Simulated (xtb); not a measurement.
xtb input (GFN2-xTB):

```bash
xtb mol.xyz --gfn 2 --sp --chrg 1 --uhf 0
```
mol.xyz:
```
4

Se    -0.25163197     0.14091670    -0.01398978
F     -1.02435642    -1.47659625     0.26426402
F      0.72848531     1.57343437    -0.54137923
F      1.24648076    -0.62919008     0.32996550
```

End of the output:

```
         :::::::::::::::::::::::::::::::::::::::::::::::::::::
         ::                     SUMMARY                     ::
         :::::::::::::::::::::::::::::::::::::::::::::::::::::
         :: total energy             -16.751046392580 Eh    ::
         :: gradient norm              0.046476143246 Eh/a0 ::
         :: HOMO-LUMO gap              1.028553702120 eV    ::
         ::.................................................::
         :: SCC energy               -16.755426546992 Eh    ::
         :: -> isotropic ES            0.205741211377 Eh    ::
         :: -> anisotropic ES          0.007384977817 Eh    ::
         :: -> anisotropic XC         -0.002015719811 Eh    ::
         :: -> dispersion             -0.001453445055 Eh    ::
         :: repulsion energy           0.004380154412 Eh    ::
         :: add. restraining           0.000000000000 Eh    ::
         :: total charge               1.000000000000 e     ::
         :::::::::::::::::::::::::::::::::::::::::::::::::::::

           -------------------------------------------------
          |                Property Printout                |
           -------------------------------------------------

    * Orbital Energies and Occupations

         #    Occupation            Energy/Eh            Energy/eV
      -------------------------------------------------------------
         1        2.0000           -1.1347123             -30.8771
         2        2.0000           -1.1005104             -29.9464
         3        2.0000           -1.0977030             -29.8700
         4        2.0000           -0.9917840             -26.9878
         5        2.0000           -0.8713486             -23.7106
         6        2.0000           -0.8619806             -23.4557
         7        2.0000           -0.8568338             -23.3156
         8        2.0000           -0.8253064             -22.4577
         9        2.0000           -0.8120130             -22.0960
        10        2.0000           -0.8002317             -21.7754
        11        2.0000           -0.7979189             -21.7125
        12        2.0000           -0.7978748             -21.7113
Note: The following floating-point exceptions are signalling: IEEE_DENORMAL
normal termination of xtb
        13        2.0000           -0.7674175             -20.8825 (HOMO)
        14                         -0.7296188             -19.8539 (LUMO)
        15                         -0.5572439             -15.1634
        16                         -0.4450692             -12.1109
        17                         -0.2190090              -5.9595
        18                         -0.1514735              -4.1218
        19                         -0.0491384              -1.3371
        20                          0.0595277               1.6198
        21                          0.9841616              26.7804
      -------------------------------------------------------------
                  HL-Gap            0.0377987 Eh            1.0286 eV
             Fermi-level           -0.7485181 Eh          -20.3682 eV

     #   Z          covCN         q      C6AA      α(0)
     1  34 Se       2.337     1.203   199.439    24.608
     2   9 F        0.777    -0.085    10.116     3.757
     3   9 F        0.777    -0.085    10.116     3.757
     4   9 F        0.783    -0.033     9.648     3.669

 Mol. C6AA /au·bohr⁶  :        538.871866
 Mol. C8AA /au·bohr⁸  :      24440.500613
 Mol. α(0) /au        :         35.790484

Wiberg/Mayer (AO) data.
largest (>0.10) Wiberg bond orders for each atom

 ---------------------------------------------------------------------------
     #   Z sym  total        # sym  WBO       # sym  WBO       # sym  WBO
 ---------------------------------------------------------------------------
     1  34 Se   3.634 --     4 F    1.255     3 F    1.190     2 F    1.190
     2   9 F    1.455 --     1 Se   1.190     3 F    0.154     4 F    0.112
     3   9 F    1.455 --     1 Se   1.190     2 F    0.154     4 F    0.112
     4   9 F    1.478 --     1 Se   1.255     3 F    0.112     2 F    0.112
 ---------------------------------------------------------------------------

Topologies differ in total number of bonds
Writing topology from bond orders to xtbtopo.mol

molecular dipole:
                 x           y           z       tot (Debye)
 q only:       -0.603       0.344      -0.008
   full:       -0.459       0.196      -0.256       1.426
molecular quadrupole (traceless):
                xx          xy          yy          xz          yz          zz
 q only:        0.358      -1.303      -1.121       0.253       0.591       0.763
  q+dip:       -0.067      -1.561      -1.835       0.477       1.021       1.902
   full:       -0.603      -1.720      -2.548       0.711       1.460       3.151

           -------------------------------------------------
          | TOTAL ENERGY              -16.751046392580 Eh   |
          | GRADIENT NORM               0.046476143246 Eh/α |
          | HOMO-LUMO GAP               1.028553702120 eV   |
           -------------------------------------------------

------------------------------------------------------------------------
------------------------------------------------------------------------
 total:
 SCF:
```

This state (charge 1, singlet) is run at the relaxed geometry of the species with charge 0 and multiplicity 2.
